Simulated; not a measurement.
Am3+, 92 electrons, occupied as [Xe] 4f14 5d10 5f6 6s1.75 6p6 6f0.25 (fractional occupations, a model configuration).

Calculated with a radial shooting solver on a logarithmic mesh with Libxc functionals: Dirac Kohn-Sham, PBE, spin-unpolarised, spherical densities, finite nucleus; open shells fill j = l - 1/2 first; Fermi nuclear charge, rms radius 5.9048 fm.

Energy parts (hartree):
part                       energy
total                 -30494.0795
kinetic                37957.5399
electron-nucleus      -79173.0218
Hartree                11228.6197
exchange-correlation    -507.2174

Orbitals (lengths in bohr, moments of r in powers of bohr):
\begin{tabular}{lrrrr}
orbital & occ. & eigenvalue (hartree) & <r^2> & small-component weight \\ \hline
1s1/2 & 2 & -4597.589 & 0.0002391 & 1.37e-01 \\
2s1/2 & 2 & -870.1524 & 0.003502 & 3.26e-02 \\
2p1/2 & 2 & -841.0975 & 0.002392 & 3.28e-02 \\
2p3/2 & 4 & -675.9429 & 0.003553 & 2.73e-02 \\
3s1/2 & 2 & -222.7026 & 0.02267 & 1.12e-02 \\
3p1/2 & 2 & -209.2219 & 0.02027 & 1.12e-02 \\
3p3/2 & 4 & -170.8492 & 0.02635 & 9.60e-03 \\
3d3/2 & 4 & -149.3392 & 0.01969 & 9.50e-03 \\
3d5/2 & 6 & -141.6944 & 0.02130 & 9.10e-03 \\
4s1/2 & 2 & -58.57143 & 0.1044 & 4.13e-03 \\
4p1/2 & 2 & -52.38700 & 0.1036 & 4.03e-03 \\
4p3/2 & 4 & -42.22063 & 0.1303 & 3.41e-03 \\
4d3/2 & 4 & -32.34146 & 0.1286 & 3.20e-03 \\
4d5/2 & 6 & -30.49101 & 0.1370 & 3.05e-03 \\
4f5/2 & 6 & -17.48884 & 0.1282 & 2.71e-03 \\
4f7/2 & 8 & -16.99333 & 0.1322 & 2.65e-03 \\
5s1/2 & 2 & -13.98077 & 0.4397 & 1.37e-03 \\
5p1/2 & 2 & -11.51235 & 0.4737 & 1.27e-03 \\
5p3/2 & 4 & -9.01302 & 0.5962 & 1.05e-03 \\
5d3/2 & 4 & -5.37932 & 0.7411 & 8.51e-04 \\
5d5/2 & 6 & -5.00613 & 0.7927 & 8.03e-04 \\
6s1/2 & 1.75 & -2.89896 & 2.096 & 3.39e-04 \\
6p1/2 & 2 & -2.16412 & 2.576 & 2.75e-04 \\
6p3/2 & 4 & -1.74167 & 3.378 & 2.10e-04 \\
5f5/2 & 6 & -1.16432 & 1.809 & 3.99e-04 \\
5f7/2 & 0 & -1.11718 & 1.906 & 3.82e-04 \\
6d3/2 & 0 & -0.90681 & 6.331 & 1.10e-04 \\
7s1/2 & 0 & -0.87506 & 10.87 & 7.13e-05 \\
6d5/2 & 0 & -0.87056 & 6.815 & 1.02e-04 \\
7p1/2 & 0 & -0.69636 & 14.36 & 5.51e-05 \\
7p3/2 & 0 & -0.62176 & 17.71 & 4.65e-05 \\
6f5/2 & 0.25 & -0.36911 & 27.00 & 2.87e-05 \\
6f7/2 & 0 & -0.36673 & 27.50 & 2.88e-05 \\
\end{tabular}

The highest occupied level is 6f5/2 at -10.044 eV. The configuration is held as typed, so some empty levels lie below it. The electron density at the nucleus is 7.882e+06 e/bohr^3.

Timing: the run behind this took 0.3 s of wall time on one thread (processor not recorded).
